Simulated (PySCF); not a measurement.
Problem. Give a PBE0-D3(BJ)/def2-SVP geometry of Ni(AsH3)3(CO), `[O+]#[C-]->[Ni](<-[AsH3])(<-[AsH3])<-[AsH3]`. (Singlet state.)

Solution. 
```
atom  x, y, z in Å
Ni1   -0.2376   -0.4102   -0.2056
As2   -0.1939   -0.5130    2.0514
H3     0.4776   -1.6732    2.7718
H4    -1.4818   -0.6075    2.8564
H5     0.4216    0.5466    2.9598
As6    1.9076   -0.2583   -0.8974
H7     2.8875    0.8492   -0.5226
H8     2.2469   -0.2044   -2.3798
H9     2.8929   -1.3780   -0.5949
As10  -1.2940    1.5133   -0.7476
H11   -2.7491    1.7353   -0.3621
H12   -1.5034    1.8931   -2.2064
H13   -0.8576    2.9151   -0.3340
C14   -1.0206   -1.7877   -0.9275
O15   -1.5287   -2.6962   -1.4175
```

Orientation and origin are arbitrary. Atoms count from 1 in this order. All 3 As–Ni bonds measure 2.259 to 2.260 Å. As2 (arsenic bonded to Ni and 3 H) has angles from 94.0° to 124.8°. Ni1 (nickel bonded to 3 As and C) is tetrahedral (angles from 106.7° to 112.8°).

Bonds between heavy atoms (Å): Ni1–As2 2.260, Ni1–As6 2.259, Ni1–As10 2.260, Ni1–C14 1.741, C14–O15 1.151.

Theory: PBE0-D3(BJ)/def2-SVP geometry optimisation, gas phase (PySCF).

Point group: near C3v, missed by 0.15 Å at most; the miss may be what the optimiser left on a soft mode (Cs holds within 0.08 Å). Whether it is a minimum is left open (no frequencies).

The PBE0-D3(BJ)/def2-SVP geometry optimisation behind this (15 atoms in its input) needed 9 min of wall time on one thread of Arm Neoverse V1, with a peak memory of 1.3 GiB. The host was shared with other jobs, which can slow a run.
